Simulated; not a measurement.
Dispersion coefficients C6 (hartree bohr^6) between ground-configuration atoms and ions, from the Casimir-Polder integral (3/pi) of alpha_A(iw) alpha_B(iw). Calculated with a radial shooting solver on a logarithmic mesh with Libxc functionals: scalar-relativistic Kohn-Sham, LDA (Slater exchange, Perdew-Wang correlation), spin-unpolarised, spherical densities, finite nucleus; Fermi nuclear charge, rms radius of each element as measured or else 0.836 A^(1/3) + 0.57 fm. Response by self-consistent Sternheimer equations with the Hartree and adiabatic LDA kernel, the relativistic mass of each level held fixed and spin-orbit coupling left out.

C6,Zn,Ga+,Ge2+,As3+,Se4+,Br5+,Kr6+,Rb7+,Sr8+
Zn,257.5,,,,,,,,
Ga+,144.2,83.53,,,,,,,
Ge2+,94.53,55.91,37.93,,,,,,
As3+,67.18,40.34,27.64,20.29,,,,,
Se4+,50.23,30.52,21.08,15.57,12.00,,,,
Br5+,38.90,23.86,16.59,12.31,9.528,7.592,,,
Kr6+,30.92,19.12,13.37,9.963,7.737,6.184,5.050,,
Rb7+,25.08,15.62,10.97,8.209,6.394,5.124,4.194,3.490,
Sr8+,20.68,12.96,9.139,6.861,5.359,4.305,3.531,2.944,2.487

Static polarisabilities (bohr^3): Zn ([Ar] 3d10 4s2) 36.16, Ga+ ([Ar] 3d10 4s2) 16.70, Ge2+ ([Ar] 3d10 4s2) 9.853, As3+ ([Ar] 3d10 4s2) 6.522, Se4+ ([Ar] 3d10 4s2) 4.624, Br5+ ([Ar] 3d10 4s2) 3.434, Kr6+ ([Ar] 3d10 4s2) 2.637, Rb7+ ([Ar] 3d10 4s2) 2.077, Sr8+ ([Ar] 3d10 4s2) 1.670. The combination rule 2 Ca Cb / ((alpha_b/alpha_a) Ca + (alpha_a/alpha_b) Cb) gives 9.521 for Br5+-Se4+, against 9.528 from the integral.

Cost: 9 timed runs behind this took 0.73 to 0.86 s of wall time each (median 0.75 s), on one thread (processor not recorded).
